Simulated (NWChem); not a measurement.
|  | SMILES | formula | geometry optimised at |
|---|---|---|---|
| A | F[SiH2][SiH2]F | Si2H4F2 | PBE-D3(BJ)/def2-SVP |
| B | [NH](C)[Al]([F])[F] | CH4AlF2N | PBE-D3(BJ)/def2-SVP |
| C | CO[Si]Cl | CH3ClOSi, singlet | PBE0/def2-SVP |
| D | O1[SiH2][SiH2][SiH2]1 | Si3H6O | PBE0/def2-SVP |

Problem. Rank by dipole moment, lowest first, as NWChem gives it at PBE0/def2-SVP. Flexible species stand in one conformer each, which need not be the lowest.

Solution. D (1.27 D), C (1.69 D), A (2.08 D), B (2.61 D)
